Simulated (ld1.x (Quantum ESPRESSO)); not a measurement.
Values are calculated unless marked as measured or tabulated.
# Pseudopotentials across the periodic table

Generated with ld1.x 7.5 (TM, RRKJ, ultrasoft, PAW), atompaw 4.2 or ONCVPSP 4.0.1. The cutoff is in Ry: for ld1.x and atompaw files where the sum of valence levels is converged to 10 mRy in a Bessel basis, for ONCV files where the hardest occupied wave has 1 mHa per electron of residual kinetic energy. The error is the largest all-electron minus pseudo excitation energy over each file’s own four to seven test configurations (ionisations up to +4, promotions, holes and added fractions of an electron), all of which were solved. The labels leave out finer settings (local radius, basis sizes, second energies), which also bear on the numbers. Spin-polarised tests are not counted. The rows are a selection from randomly drawn settings: files with unsolved tests, undetermined cutoffs or missed reference levels are left out.

A true bound ghost makes a file unfit for plane-wave use even where its test errors are small: the radial tests pick states by their node count and pass the ghost by.

```csv
element,potential,cutoff (Ry),largest error (meV),bound ghosts
K,"TM, LDA (PZ), non-relativistic, rc 2.70/3.50/4.20/4.25 (spdf), local d, core correction yes, reference 3d0 4s0 4p1",6,-9.6,s
In,"TM semilocal, PBE, scalar-relativistic, rc 1.70/3.28 (sp), local p, core correction yes, reference 5s1.5 5p1.5",25,-162,none
Re,"TM semilocal, PBEsol, scalar-relativistic, rc 2.45/3.65/2.15 (spd), local s, core correction no, reference 5d5.5 6s1.5 6p0",35,-38,none
At,"TM semilocal, PBE, scalar-relativistic, rc 1.60/2.10/2.25 (spd), local s, core correction yes, reference 6s2 6p5",35,-293,none
```

Q: Fill in the row for Hg: RRKJ, PBE, scalar-relativistic, rc 2.15/2.35/1.95 (spd), local p, core correction yes, reference 5d10 6s1.5 6p0.5.

A: cutoff 40 Ry, largest error -832 meV, bound ghosts: none.

Q: Fill in the row for B: PAW, PBE, non-relativistic, rc 1.80/3.85/4.00 (spd), local d, core correction yes, reference 2s2 2p0.

A: cutoff 6 Ry, largest error -6.0 meV, bound ghosts: none.

Q: Fill in the row for Br: TM, PBE, scalar-relativistic, rc 1.40/1.45/1.20 (spd), local smoothed, core correction yes, reference 4s2 4p5.

A: cutoff 45 Ry, largest error +37 meV, bound ghosts: d, s.

Timing: 7 timed runs behind this took 0.93 to 3.5 s of wall time each (median 1.4 s), on one thread (processor not recorded).
